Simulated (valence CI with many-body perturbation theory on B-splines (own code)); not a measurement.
## The 65-electron sequence from Pa26+ to Hs43+

Method: relativistic CI+MBPT: five valence electrons over a frozen Dirac-Fock core [Kr] 4d10 4f14, a basis of 9 s, 9 p, 8 d, 6 f, 3 g, 1 h functions for each j, with the one-electron correlation potential Σ1, the two-electron term Σ2, the three-electron term Σ3, Breit, model QED; selected CI, second order for the rest (own B-spline code, finite nucleus). Basis and details of the method differ along the sequence, and some ions are missing.

Excitation energies in eV above the lowest level of each ion. Labels name the leading LS component, so a column can jump where levels mix; a blank means that no level of the computed list carries the label, and where several do, the lowest of them is shown. The ionisation energies from NIST are mostly theoretical or semi-empirical. By estimate, excited configurations hold to about 0.1 % in light ions and 0.5 % in heavy ones, terms of the ground configuration to 0.5 to 2 %, and small fine-structure intervals to 10 cm⁻¹ or more; near the neutral end and where shells cross, configurations can be misplaced by 0.1 to 0.6 eV.

```tsv
Ion	Lowest level	IE (eV)	IE, NIST (eV)	5s2 5p3 4S°_3/2	5s2 5p2 5d 2D_3/2	5s2 5p3 2D°_5/2	5s2 5p3 2P°_1/2	5s2 5p2 5d 2D_5/2	5s 5p4 2S_1/2	5s 5p4 2P_3/2
Pa26+	5s2 5p3 2P°_3/2	770.69	790 ± 40	59.39	100.4	62.60	66.70	114.2	132.5	133.5
Cm31+	5s2 5p3 2P°_3/2	1011.2	1030 ± 50	88.04	116.7	91.58	96.16	137.2	173.3	174.2
Bk32+	5s2 5p3 2P°_3/2	1062.8	1080 ± 50	94.88	120.0	98.49	103.2	141.9	182.6	183.5
Cf33+	5s2 5p3 2P°_3/2	1115.7	1120 ± 60	102.1	123.3	105.8	110.6	146.6	192.3	193.3
Es34+	5s2 5p3 2P°_3/2	1169.8	1180 ± 60	109.8	126.5	113.6	118.4	151.4	202.5	203.5
Fm35+	5s2 5p3 2P°_3/2	1225	1230 ± 60	118.0	129.8	121.8	126.7	156.3	213.2	214.2
Md36+	5s2 5p3 2P°_3/2	1281.5	1290 ± 60	126.7	133.1	130.5	135.5	161.2	224.4	225.4
No37+	5s2 5p3 2P°_3/2	1339.1	1350 ± 70	135.8	136.4	139.7	144.9	166.2	236.1	237.1
Lr38+	5s2 5p3 2P°_3/2	1398	1410 ± 70	145.5	139.7	149.5	154.7	171.3	248.4	249.3
Rf39+	5s2 5p3 2P°_3/2	1458.1		155.8	143.0	159.8	165.1	176.4	261.3	262.2
Db40+	5s2 5p3 2P°_3/2	1519.3		166.7	146.4	170.7	176.2	181.7	274.7	275.7
Sg41+	5s2 5p3 2P°_3/2	1581.8		178.2	149.7	182.3	187.8	187.0	288.9	289.8
Bh42+	5s2 5p3 2P°_3/2	1645.5		190.4	153.0	194.5	200.2	192.4	303.7	304.6
Hs43+	5s2 5p3 2P°_3/2	1710.4		203.3	156.4	207.5	213.2	197.9	319.2	320.1
```

Q: Does the computed ground configuration or its J change in this range?

A: No, it stays 5s2 5p3 with J = 3/2; its leading component is 47 % 2P° at the start and 49 % 2P° at the end, where the leading jj configuration holds 100 %.

Shares of the ionisation energy in eV, for some of the ions:

```json
{"Ion": "Pa26+", "Σ1": "2.17", "Σ2": "0.755", "Σ3": "-0.166", "Breit": "-0.579", "QED": "-0.0765"}
{"Ion": "Bk32+", "Σ1": "2.27", "Σ2": "0.872", "Σ3": "-0.194", "Breit": "-0.839", "QED": "-0.134"}
{"Ion": "Es34+", "Σ1": "2.30", "Σ2": "0.920", "Σ3": "-0.203", "Breit": "-0.939", "QED": "-0.158"}
{"Ion": "Md36+", "Σ1": "2.32", "Σ2": "0.971", "Σ3": "-0.212", "Breit": "-1.05", "QED": "-0.186"}
{"Ion": "Lr38+", "Σ1": "2.34", "Σ2": "1.03", "Σ3": "-0.221", "Breit": "-1.16", "QED": "-0.218"}
{"Ion": "Db40+", "Σ1": "2.36", "Σ2": "1.09", "Σ3": "-0.230", "Breit": "-1.28", "QED": "-0.254"}
{"Ion": "Bh42+", "Σ1": "2.37", "Σ2": "1.15", "Σ3": "-0.239", "Breit": "-1.41", "QED": "-0.294"}
```

Cost: 14 timed runs behind this took 1.7 to 4.2 min of wall time each (median 2.4 min), on one thread of various Arm Neoverse and Intel Xeon processors. The hosts were shared with other jobs, which can slow a run.
